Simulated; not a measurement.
Coulomb parameter of the 5f shell of the americium ion Am3+ in the model configuration [Rn] 5f5 7s1, as a second difference U = [E(n + 1) + E(n - 1) - 2 E(n)] / (1)^2 with all orbitals relaxed. "Bare": the charge of the atom changes with n. "Screened": the 7s shell takes up the change at fixed total charge, which measures U(5f,5f) + U(7s,7s) - 2 U(5f,7s). Method: scalar-relativistic Kohn-Sham, PBEsol, spin-unpolarised, spherical densities, point nucleus; computed with a radial shooting solver on a logarithmic mesh with Libxc functionals.

| case | configuration | E - E(n) (eV) |
|---|---|---|
| start | [Rn] 5f5 7s1 | 0.000 |
| bare +1 | [Rn] 5f6 7s1 | -28.356 |
| bare -1 | [Rn] 5f4 7s1 | 43.356 |
| screened +1 | [Rn] 5f6 | -8.773 |
| screened -1 | [Rn] 5f4 7s2 | 12.958 |

U(bare) = 15.000 eV, U(screened by 7s) = 4.185 eV, against the Slater integral F0(5f,5f) = 20.714 eV with frozen orbitals.

Time and hardware: 5 timed runs behind this took 0.21 to 0.22 s of wall time each (median 0.21 s), on one thread (processor not recorded).
